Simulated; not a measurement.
Q: The mean radii <r> (bohr) of the occupied orbitals of an atom or ion are listed with their occupations. Method: Dirac Kohn-Sham, PBE, spin-unpolarised, spherical densities, point nucleus; computed with a radial shooting solver on a logarithmic mesh with Libxc functionals.

orbital  occ.      <r>
1s1/2       2  0.01342
2s1/2       2  0.05555
2p1/2       2  0.04493
2p3/2       4  0.05531
3s1/2       2   0.1447
3p1/2       2   0.1359
3p3/2       4   0.1546
3d3/2       4   0.1332
3d5/2       6   0.1387
4s1/2       2   0.3143
4p1/2       2   0.3126
4p3/2       4   0.3493
4d3/2       4   0.3456
4d5/2       6   0.3566
4f5/2       6   0.3448
4f7/2       8   0.3502
5s1/2       2   0.6534
5p1/2       2   0.6791
5p3/2       4   0.7583
5d3/2       4   0.8470
5d5/2       6   0.8750
6s1/2       2    1.441
6p1/2       2    1.611
6p3/2       4    1.852
5f5/2       4    1.390
7s1/2       1    3.719
6d3/2       1    2.854

Name the element and its charge. Open shells, if any, fill j = l - 1/2 first.

A: Z = 93, neptunium, charge +1: Np+ in [Rn] 5f4 6d1 7s1. The 1s radius gives Z: for a bare nucleus <r> = (2 gamma + 1)/(2Z) with gamma = sqrt(1 - (Z/c)^2), 0.01327 bohr for Z = 93, and screening makes it slightly larger (0.01342 here). The occupations add up to 92, and the charge is Z minus that.

Time and hardware: the run behind this took 0.26 s on one thread (processor not recorded).
